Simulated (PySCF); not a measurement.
Al2(mu-NH2)2(H)4 (Al2H8N2), SMILES [NH2][AlH2].[NH2][AlH2] (of the two monomers; the molecule is their bridged dimer), neutral, multiplicity 1.

Geometry: B3LYP-D3(BJ)/def2-SVP. The isomer is the one that the SMILES or the coordinates give; other isomers of the formula were not compared.

Method: CAM-B3LYP/def2-TZVP (PySCF).

Symmetry labels are those of the subgroup D2h that the program uses (full group D2h).

Computed valence orbital energies around the gap with their symmetry:
```
orbital  symmetry  energy (eV)
-------  --------  -----------
HOMO−7        B1g       -15.42
HOMO−6        B1u       -13.47
HOMO−5        B2u       -12.20
HOMO−4         Ag       -11.17
HOMO−3        B3g       -11.16
HOMO−2        B1u        -9.54
HOMO−1        B2g        -9.44
HOMO          B3u        -9.41
LUMO          B2u         0.56
LUMO+1         Ag         1.12
LUMO+2        B3g         2.00
LUMO+3         Ag         2.30
```
